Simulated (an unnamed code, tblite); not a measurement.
Cost and result up the ladder for Ga(NH2tBu)Cl3 (C₄H₁₁Cl₃GaN) (20 atoms). The state is a singlet with charge 0. Geometry: PBE-D4/def2-SVP.

```csv
atom,x (Å),y (Å),z (Å)
Ga1,0.221,-2.392,1.059
N2,0.239,-0.304,0.962
C3,-0.050,0.562,-0.243
C4,0.074,2.030,0.195
C5,0.981,0.234,-1.329
C6,-1.474,0.260,-0.722
H7,-0.404,-0.046,1.729
H8,1.177,-0.076,1.332
H9,-0.653,2.277,0.996
H10,-0.128,2.705,-0.660
H11,1.095,2.257,0.566
H12,2.015,0.419,-0.974
H13,0.918,-0.826,-1.643
H14,0.806,0.877,-2.214
H15,-1.585,-0.797,-1.032
H16,-2.219,0.455,0.077
H17,-1.722,0.910,-1.583
Cl18,0.797,-2.436,3.173
Cl19,1.741,-3.102,-0.332
Cl20,-1.829,-3.006,0.643
```

The unnamed code on 2 threads of AMD EPYC 7R13 on a shared host and a share (18 GiB) of an NVIDIA H100 80GB HBM3; xTB runs through tblite. Times are rough, summed over both states, and most runs start from the orbitals of an earlier one. PBE0-D4/def2-TZVP serves as the yardstick here, not as an exact answer. The other state is a doublet.

The xTB rows come from tblite. HSE06 is defined as in plane-wave codes, on full-range PBE exchange.

Run but left out: PBE-D4/def2-TZVP (charge +1 doublet: an occupied level 0.02 eV above an empty one).

Raw xTB energies of ions are shifted by several eV.

| level | functions | vertical IE (eV) | difference from PBE0-D4/def2-TZVP (eV) |
| --- | --- | --- | --- |
| GFN2-xTB | 67 | 13.74 | 3.42 |
| HSE06-D4/def2-TZVP (with forces) | 380 | 10.27 | -0.05 |
| GFN1-xTB | 78 | 14.49 | 4.17 |
| PBE0-D4/def2-TZVP | 380 | 10.32 | 0.00 |

(1) Estimate how long each takes.

## Answers

(1) PBE0-D4/def2-TZVP 13 s; HSE06-D4/def2-TZVP (with forces) 14 s. On shared hardware such times vary by a factor of up to 3.
